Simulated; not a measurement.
Kinetic energies: the exact non-interacting value of the Kohn-Sham orbitals and orbital-free approximations, as 100 (|E| - |E exact|)/|E exact|, negative where the magnitude is too small. Species: Xe [Xe]; Al3+ [Ne]. All-electron calculation, non-relativistic Kohn-Sham, PBE, spin-polarised, spherical densities, point nucleus. Program: a radial shooting solver on a logarithmic mesh with Libxc functionals. Every spin shell is full or empty, so the densities are truly spherical. Functionals are evaluated on that one density, not self-consistently.

functional            Xe     Al3+
exact (hartree)  7231.63  239.918
Thomas-Fermi       -5.19    -7.68
TF + vW/5          +2.92    +5.38
LC94               +0.06    +0.19
APBEK              +0.10    +0.32
revAPBEK           +0.27    +0.73
Perdew 92          -0.68    -0.41
Pearson            -0.91    -1.80
LKT               +18.61   +33.75
PG1               +14.60   +27.62

Cost: of two timed runs behind this, the shorter took 0.09 s of wall time and the longer 0.2 s, on one thread (processor not recorded).
